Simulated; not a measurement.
Molecule: KOH (charge 0, triplet). 
Geometry from a B3LYP-D3(BJ)/def2-TZVP optimisation:
```xyz
3

K     -0.7054    -0.2815    -0.5749
O      1.4810     0.4859     1.2020
H      1.5548     1.4605     1.3072
```
Charge 0, spin multiplicity 3.

Basis-set convergence of Hartree-Fock and MP2 correlation energies (hartree) with the program. Frozen core in correlated methods unless marked; unrestricted references for open shells; no spin-orbit coupling. Frozen are the shells of the preceding noble gas and the d and f shells that filled before the atom's block. The outer core of K, Ca and their heavier congeners is not correlated, a term that matters for these elements. No relativistic terms.

```
basis        functions       E(HF)  E(corr, MP2)
-----------  ---------  ----------  ------------
def2-SVPD           58  -674.41322      -0.15959
def2-TZVPPD         93  -674.57947      -0.20142
def2-QZVPPD        169  -674.59370      -0.21866
```

Question: Extrapolate the correlation energy of the two largest sets (X = 3 and 4) as X^-3.

Answer: E(corr) = (64·(-0.21866) - 27·(-0.20142))/37 = -0.2312 Eh, an estimate of the basis-set limit. The largest set recovers 94.6 % of it.
